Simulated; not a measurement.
Start from `O=CCC=O` and change one atom or group to get `O=CC[SiH3]`.

PBE0-D4/def2-TZVP geometries, multiplicity 1. Each molecule was computed in one conformer, which needn't be the lowest.

```
                                      property  `O=CCC=O`
         HOMO energy (ωB97M-V/def2-TZVPP) / eV     -10.03
size of the dipole moment (PBE/def2-TZVPP) / D       1.90
             LUMO energy (PBE/def2-TZVPP) / eV      -2.74
            LUMO energy (PBE0/def2-TZVPP) / eV      -1.62
zero-point energy (PBE0-D4/def2-TZVP) / kJ/mol      171.9
          HOMO–LUMO gap (PBE0/def2-TZVPP) / eV       6.05
```

Q: Give the same properties after the change, and the shifts. (Best estimate.)

A: The calculation gave: 
| property | `O=CC[SiH3]` | shift |
| --- | --- | --- |
| HOMO energy (ωB97M-V/def2-TZVPP) / eV | -10.11 | -0.08 |
| size of the dipole moment (PBE/def2-TZVPP) / D | 2.61 | 0.71 |
| LUMO energy (PBE/def2-TZVPP) / eV | -2.10 | 0.64 |
| LUMO energy (PBE0/def2-TZVPP) / eV | -0.87 | 0.75 |
| zero-point energy (PBE0-D4/def2-TZVP) / kJ/mol | 185.7 | 13.8 |
| HOMO–LUMO gap (PBE0/def2-TZVPP) / eV | 6.83 | 0.78 |

The zero-point energy changes by 13.8 kJ/mol with +3 modes. Dipoles are sizes alone; their direction can turn.

Positive LUMOs are unbound, so they and the gaps depend on the basis.

Wall times of runs on species here (9 to 10 atoms): PBE0-D4/def2-TZVPP single point (2 runs), 3.8 to 5.5 s each; B97M-V/def2-TZVPP single point (2 runs), 12 to 14 s each; PBE0-D4/def2-TZVP relaxation (2 runs), 43 s to 2.1 min each; PBE0-D4/def2-TZVP vibrational analysis (2 runs), 2.8 to 5.7 min each. They ran on 2 threads of Arm Neoverse V1 (where recorded). Some hosts were shared, and the program was a development build.
